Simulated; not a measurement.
A set of 12 reactions (redistribution), with CCSD(T)/CBS values in kJ/mol:

```tsv
reaction	ΔE
`[NH2][Hf]([NH2])([F])[Cl]` + `OBCCl` → `[NH2][Hf]([F])([Cl])[Cl]` + `NCBO`	-78.2
`[NH2][GaH][BH][SiH3]` + `O=C[SiH2][CH2][InH2]` → `[SiH3]B[CH2][InH2]` + `[NH2][GaH][SiH2]C=O`	-86.9
`[OH][GeH2][NH]CF` + `[CH3][GaH][SiH3]` → `[OH][GeH2][SiH3]` + `[CH3][GaH][NH]CF`	-29.3
`[SiH3]OB(S)Cl` + `C[CH2][AlH][Br]` → `CCB(S)Cl` + `[SiH3][O][AlH][Br]`	-57.1
`COB(C)O[SiH3]` + `[SH][Ti]([SH])([Cl])[Cl]` → `CB(S)O[SiH3]` + `C[O][Ti]([SH])([Cl])[Cl]`	7.7
`BC[SiH](O)F` + `C[N]([GeH3])[SiH2]O` → `CN([SiH2]O)[SiH](O)F` + `B[CH2][GeH3]`	-55.4
`BC[SiH](O)F` + `[SiH3][GeH2][SiH3]` → `[BH2][GeH2][SiH3]` + `O[SiH](F)C[SiH3]`	42.1
`SC[SiH2][SbH2]` + BH₃ → `[SbH3]` + `B[SiH2]CS`	62.2
`N=C([SiH3])BO` + `FC([SiH3])S` → `OBC(F)S` + `N=C([SiH3])[SiH3]`	-4.3
`O[SiH](Cl)[SiH](Cl)Cl` + `[OH][GeH2][CH2]Cl` → `[OH][GeH2][CH2][SiH](O)Cl` + `Cl[SiH](Cl)Cl`	-210.5
`[OH][AlH][Cl]` + `FC(F)(F)C1=CC(C(F)(F)F)=[O+][Al-]([Cl])([Cl])[O]1` → `[OH][Al-]1([Cl])[O]C(C(F)(F)F)=CC(C(F)(F)F)=[O+]1` + `[Cl][AlH][Cl]`	10.8
`[CH3][In]([F])[GeH3]` + `[SnH3][c]1ccccc1` → `[CH3][In]([F])[c]1ccccc1` + `[GeH3][SnH3]`	-3.8
```

Computed with an electronic-structure code on PBE0-D4/def2-TZVP structures; ΔE is electronic, products minus reactants. CBS: MP2 limit from def2 TZ/QZ plus the TZ coupled-cluster correction, frozen cores. This one scheme is used for every species. DFT in def2-TZVPP. B3LYP here is the variant with VWN-RPA as its local correlation; programs differ in this. def2 core potentials past Kr. For Br, Ga, Ge, Hf, In, Sb, Sn, Ti outer-core shells are correlated without core-valence functions, which leaves a few kJ/mol of doubt a bond. Scalar relativity is left out up to krypton. Each species was taken in one conformer, which may not be the lowest.

Q: Give the mean, mean absolute and largest difference (level minus CCSD(T)/CBS, kJ/mol) for: PBE-D4, r2SCAN-D4, PBE0-D4, B3LYP-D4, B2PLYP, PBE, r2SCAN, PBE0, HF/def2-TZVPP, SCS-MP2/def2-TZVPP, HF/def2-QZVPP, SCS-MP2/def2-QZVPP, HF/CBS(def2), MP2/CBS(def2). (Estimate.)

A: Computed: 
```tsv
level	mean	mean absolute	largest
PBE-D4	1.4	6.9	21.0
r2SCAN-D4	-1.0	3.3	-7.8
PBE0-D4	0.8	4.7	10.7
B3LYP-D4	1.7	3.4	10.6
B2PLYP	0.9	2.4	7.3
PBE	1.3	7.3	21.5
r2SCAN	-1.1	3.3	-8.8
PBE0	0.6	5.1	10.8
HF/def2-TZVPP	2.6	8.4	49.3
SCS-MP2/def2-TZVPP	0.9	2.4	9.6
HF/def2-QZVPP	2.5	8.2	49.1
SCS-MP2/def2-QZVPP	1.0	2.4	7.7
HF/CBS(def2)	2.5	8.2	49.0
MP2/CBS(def2)	0.0	3.8	13.4
```

The largest T1 diagnostic in the set is 0.027, for `[SH][Ti]([SH])([Cl])[Cl]` (customary mark 0.02).

CCSD(T)/CBS is a level of theory with its own doubt, and the functionals carry their triple-zeta basis error, so these figures describe this set and don't rank the functionals.

Wall times of runs on species here (4 to 18 atoms): PBE-D4/def2-TZVPP single point (47 runs), 0.4 to 17 s each on 2 to 11 threads, plus one NVIDIA H100 GPU for 11 of the runs; B3LYP-D4/def2-TZVPP single point (47 runs), 0.5 to 20 s each on 2 to 11 threads, plus one NVIDIA H100 GPU for 11 of the runs; MP2/def2-QZVPP single point (41 runs), 5.5 to 50 s each on 2 to 11 threads, plus one NVIDIA H100 GPU for 11 of the runs; PBE0-D4/def2-TZVP vibrational analysis (32 runs), 3.5 s to 4.7 min each on 2 to 4 threads, plus one NVIDIA H100 GPU for one of the runs. They ran on various AMD EPYC, Arm Neoverse and Intel Xeon processors (where recorded). Some hosts and some GPUs were shared, so the times are rough. The program was a development build.
